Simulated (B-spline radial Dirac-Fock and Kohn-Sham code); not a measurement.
# Muonic X-ray lines of ¹⁷⁵Lu

Nucleus: ¹⁷⁵Lu, uniformly charged sphere, rms radius 5.37 fm (measured, Angeli and Marinova 2013).

The computed values come from a radial atomic solver: the Dirac equation of a negative muon with reduced mass in the field of a spherical finite nucleus, with the Uehling potential to all orders; nuclear polarisation, deformation, hyperfine structure, self-energy, higher-order vacuum polarisation, relativistic recoil and electron screening are left out. For strongly deformed nuclei the low levels mix with nuclear rotations, which this model lacks.

```
    transition  energy (keV)  point nucleus, no QED (keV)
 2p3/2 → 1s1/2          5078                        11670
 2p1/2 → 1s1/2          4952                        11390
 3p3/2 → 1s1/2          7016                        13670
 3d5/2 → 2p3/2          1924                         2018
 3d3/2 → 2p1/2          2026                         2280
 4f7/2 → 3d5/2         701.0                        697.1
 4f5/2 → 3d3/2         720.1                        716.7
 5g9/2 → 4f7/2         322.5                        321.1
6h11/2 → 5g9/2         174.6                        174.0
```

The 2p fine-structure splitting is 126.2 keV, and 2s lies 843.4 keV above 2p1/2.
